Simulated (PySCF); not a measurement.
**`CC(=O)[C@H]1C[NH2+][C@@H]1C`, [C₆H₁₂NO]+, charge +1**

Geometry:
```csv
atom,x (Å),y (Å),z (Å)
C1,2.695,-0.668,-0.663
C2,1.394,0.000,-0.894
O3,1.057,0.555,-1.914
C4,0.384,-0.018,0.266
C5,-0.199,1.398,0.425
N6,-1.228,1.050,-0.591
C7,-1.005,-0.411,-0.293
C8,-1.992,-0.962,0.706
H9,2.533,-1.724,-0.450
H10,3.186,-0.235,0.207
H11,3.336,-0.569,-1.535
H12,0.736,-0.532,1.154
H13,0.441,2.233,0.141
H14,-0.641,1.582,1.402
H15,-2.172,1.434,-0.504
H16,-0.819,1.244,-1.524
H17,-0.990,-1.014,-1.204
H18,-2.015,-0.380,1.623
H19,-1.715,-1.982,0.961
H20,-2.991,-0.990,0.277
```

Total charge +1.

Computed, not measured: TDDFT CAM-B3LYP/def2-SVPD circular dichroism and optical rotation, one conformer, gas phase in PySCF 2.14.0. Geometry: GFN2-xTB.

The molecule is flexible and this is one conformer; a measurement averages over conformers.

**Question.** Draw the ECD and absorption spectra from the lowest 16 states, each a Gaussian of half-width 0.3 eV at 1/e height.

**Answer.** 
```tsv
E (eV)	λ (nm)	Δε (L mol⁻¹ cm⁻¹)	ε (L mol⁻¹ cm⁻¹)
4.09	303	+0.01	0.0671
4.24	292	+0.06	0.277
4.39	282	+0.15	0.692
4.54	273	+0.23	1.05
4.69	264	+0.21	0.966
4.84	256	+0.12	0.539
4.99	248	+0.04	0.182
5.14	241	+0.01	0
5.29	234	0.00	0
5.44	228	0.00	0
5.59	222	0.00	0
5.74	216	0.00	0
5.89	210	0.00	0
6.04	205	0.00	0
6.19	200	0.00	0
6.34	195	0.00	0
6.49	191	0.00	0
6.64	187	0.00	0.219
6.79	182	-0.01	3.36
6.94	179	-0.08	31.3
7.09	175	-0.44	177
7.24	171	-1.49	611
7.39	168	-3.04	1310
7.54	164	-3.65	1830
7.69	161	-2.67	1890
7.84	158	-2.08	1770
7.99	155	-2.74	1810
8.14	152	-0.30	2440
8.29	149	+8.42	3930
8.44	147	+17.46	5630
8.59	144	+19.36	7270
8.74	142	+12.62	9450
8.89	139	-1.65	10600
9.04	137	-16.67	8430
9.19	135	-24.26	4880
9.34	133	-22.13	2940
9.49	131	-10.71	2660
9.64	129	-1.62	2790
9.79	127	-9.77	2820
```
Δε uses R in velocity form, ε uses f in length form. Only the states computed contribute, so the short-wavelength end is incomplete.

Timing: the PySCF run behind this (20 atoms in its input) needed 2.6 min on one thread of Arm Neoverse V2, with a peak memory of 1.2 GiB. The host was shared with other jobs.
